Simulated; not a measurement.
Reaction (ligand exchange at a Ga–O bond): `CC(C)(C)[O][Ga]([Cl])[Cl]` + NH₃ → `[NH2][Ga]([Cl])[Cl]` + tert-butanol

Calculated with an electronic-structure code (gas phase, PBE0-D4/def2-TZVP geometries, no zero-point term in ΔE). CCSD(T)/CBS is the MP2 limit (def2-TZVPP, def2-QZVPP) plus CCSD(T) − MP2 in def2-TZVPP, frozen cores. This one scheme is used for every species. DFT in def2-TZVPP. B3LYP here is the variant with VWN-RPA as its local correlation; programs differ in this. For Ga outer-core shells are correlated without core-valence functions, which leaves a few kJ/mol of doubt a bond. Scalar relativity is left out up to krypton. Each species was taken in one conformer, which may not be the lowest.

`CC(C)(C)[O][Ga]([Cl])[Cl]`:

Z-matrix (Å, degrees):
```
C
C 1 1.521
H 1 1.092 2 110.9
H 1 1.093 2 111.0 3 -119.6
H 1 1.092 2 110.1 3 119.8
C 2 1.521 1 111.0 3 62.6
C 2 1.521 1 110.5 3 -60.3
O 2 1.431 1 109.8 3 -175.8
H 6 1.094 2 111.0 1 57.0
H 6 1.092 2 110.1 1 177.6
H 6 1.092 2 110.9 1 -62.6
H 7 1.092 2 110.7 1 61.6
H 7 1.091 2 110.2 1 -178.1
H 7 1.091 2 110.2 1 -58.6
Ga 8 1.756 2 127.7 1 -61.3
Cl 15 2.116 8 116.3 2 -179.7
Cl 15 2.128 8 125.8 2 0.3
```

NH₃:

Cartesian coordinates in Å:
```
N 0.119 0.041 -0.252
H -0.343 -0.858 -0.197
H 0.801 0.071 0.496
H -0.577 0.746 -0.048
```

`[NH2][Ga]([Cl])[Cl]`:

Z-matrix (Å, degrees):
```
N
Ga 1 1.791
H 1 1.005 2 123.0
H 1 1.005 2 123.0 3 -173.3
Cl 2 2.124 1 120.6 3 -3.8
Cl 2 2.124 1 120.6 3 177.1
```

`CC(C)(C)O`:

Z-matrix (Å, degrees):
```
C
C 1 1.523
H 1 1.093 2 111.3
H 1 1.092 2 110.2 3 120.5
H 1 1.095 2 110.7 3 -119.7
C 2 1.517 1 110.8 3 -61.9
C 2 1.523 1 110.7 3 61.4
O 2 1.426 1 109.7 3 -177.5
H 6 1.092 2 110.2 1 -178.1
H 6 1.092 2 110.2 1 -58.7
H 6 1.092 2 110.8 1 61.6
H 7 1.093 2 111.3 1 -61.3
H 7 1.092 2 110.2 1 178.2
H 7 1.095 2 110.7 1 58.4
H 8 0.961 2 108.1 1 -60.8
```

Task: Is it downhill or uphill in electronic energy at CCSD(T)/CBS, and by how much? (An estimate is asked.)

Result: Computed: Uphill: ΔE = +0.13 eV.

Task: What do these levels give: revPBE-D4, B97M-V, B3LYP-D4, BLYP, MP2/def2-TZVPP, MP2/CBS(def2)? (Estimate.)

Result: The calculation gave: revPBE-D4 0.19, B97M-V 0.20, B3LYP-D4 0.18, BLYP 0.07, MP2/def2-TZVPP 0.19, MP2/CBS(def2) 0.14 eV.

Largest T1 diagnostic among the species: 0.012.

At CCSD(T), def2-SVP lies +0.10 eV from the extrapolated value and def2-TZVPP +0.05 eV. In def2-TZVPP, CCSD(T) changes the Hartree–Fock value by +0.18 eV (the triples alone add +0.04 eV) and MP2 changes it by +0.19 eV.

Wall-clock times of runs on species here (4 to 17 atoms): revPBE-D4/def2-TZVPP single point (4 runs), 0.56 to 11 s each on 2 to 4 threads, plus one NVIDIA H100 GPU for one of the runs; PBE0-D4/def2-TZVPP single point (4 runs), 0.46 to 7 s each on 2 to 4 threads, plus one NVIDIA H100 GPU for one of the runs; B3LYP-D4/def2-TZVPP single point (4 runs), 0.83 to 13 s each on 2 to 4 threads, plus one NVIDIA H100 GPU for one of the runs; CCSD(T)/def2-QZVPP single point, 10 s on 2 threads; PBE0-D4/def2-TZVP relaxation (4 runs), 2.4 to 58 s each on 2 to 4 threads, plus one NVIDIA H100 GPU for one of the runs; PBE0-D4/def2-TZVP vibrational analysis (2 runs), 7.5 to 77 s each on 2 to 4 threads. They ran on AMD EPYC 7R13 or Arm Neoverse V1 (where recorded). Some hosts and some GPUs were shared, and the program was a development build.
